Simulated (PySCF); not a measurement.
H3Si2, charge +1, singlet, at a GFN2-xTB geometry (a state made from the parent by changing its charge). Base run: M062X/def2-SVP run with PySCF.

Here is a job for PySCF.
```python
from pyscf import gto, scf, dft

mol = gto.Mole()
mol.atom = '''
    Si    1.367721   -0.024714   -0.023930
    Si   -1.053010    0.019027    0.018424
    H    -1.448226    1.410637   -0.236249
    H    -1.453802   -0.439042    1.355275
    H    -1.503929   -0.891982   -1.041937
'''
mol.basis = 'def2-svp'
mol.charge = 1
mol.spin = 0
mol.verbose = 3
mol.build()

mf = dft.RKS(mol)
mf.xc = 'm062x'
mf.kernel()
```

Each row names what was changed in the base input (with any setting that the change needs).

```tsv
change	ΔE vs base (kcal/mol)	<S^2>	SCF cycles
base	0.000	0.000	9
charge = 2; multiplicity = 4	445.2	3.763	36
charge = 3; multiplicity = 1	893.8	0.000	9
charge = 2; multiplicity = 4; reference = restricted open-shell	444.5	3.750	25
charge = 0; multiplicity = 2	-174.7	0.753	12
charge = 2; multiplicity = 2; reference = restricted open-shell	357.2	0.750	10
reference = unrestricted	0.000	0.000	9
charge = 1; multiplicity = 5	143.7	6.014	32
charge = 2; multiplicity = 2	356.4	0.755	11
charge = 1; multiplicity = 3	24.18	2.004	10
```

Open shells are given as the SCF converged; they aren't shown to be the lowest states, and a large step between rows can be another state.

All states are at the same geometry, so the differences are vertical. Another spin state of an ion may lie lower. Anions depend strongly on diffuse functions, and one that lies above the neutral species isn't bound at this level. A row whose <S^2> is well above S(S+1) is a mixture of spin states.
